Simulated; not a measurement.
One change: `C=C[O][AlH][F]` becomes `C=COC=O`.

PBE0-D4/def2-TZVP geometries, multiplicity 1. Each molecule was computed in one conformer, which needn't be the lowest.

| property | `C=C[O][AlH][F]` |
| --- | --- |
| HOMO–LUMO gap (B3LYP/def2-TZVPP) / eV | 5.72 |
| HOMO energy (PBE/def2-TZVPP) / eV | -5.83 |
| HOMO–LUMO gap (ωB97M-V/def2-TZVPP) / eV | 9.99 |
| HOMO–LUMO gap (PBE/def2-TZVPP) / eV | 4.26 |
| zero-point energy (PBE0-D4/def2-TZVP) / kJ/mol | 147.5 |
| HOMO energy (B3LYP/def2-TZVPP) / eV | -6.76 |

(1) Give the same properties after the change, and the shifts. (An estimate is asked.)

Results:

(1) Computed: 
```tsv
property	`C=COC=O`	shift
HOMO–LUMO gap (B3LYP/def2-TZVPP) / eV	6.46	0.74
HOMO energy (PBE/def2-TZVPP) / eV	-6.50	-0.67
HOMO–LUMO gap (ωB97M-V/def2-TZVPP) / eV	11.44	1.45
HOMO–LUMO gap (PBE/def2-TZVPP) / eV	4.70	0.44
zero-point energy (PBE0-D4/def2-TZVP) / kJ/mol	175.9	28.4
HOMO energy (B3LYP/def2-TZVPP) / eV	-7.43	-0.67
```

With PBE0 the HOMO falls by 0.67 eV and the LUMO rises by 0.09 eV, so the gap widens by about 0.76 eV. PBE moves the HOMO by -0.67 eV and ωB97M-V by -0.66 eV.

B3LYP here is the variant with VWN-RPA as its local correlation; programs differ in this.

Positive LUMOs are unbound, so they and the gaps depend on the basis.

Wall-clock times of runs on species here (9 atoms): PBE0-D4/def2-TZVPP single point (2 runs), 3 to 3.1 s each; B97M-V/def2-TZVPP single point (2 runs), 11 s each; PBE0-D4/def2-TZVP relaxation (2 runs), 28 to 47 s each; PBE0-D4/def2-TZVP vibrational analysis (2 runs), 2.2 to 2.3 min each. They ran on 2 threads of Arm Neoverse V1 or Arm Neoverse V2. The hosts were shared, and the program was a development build.
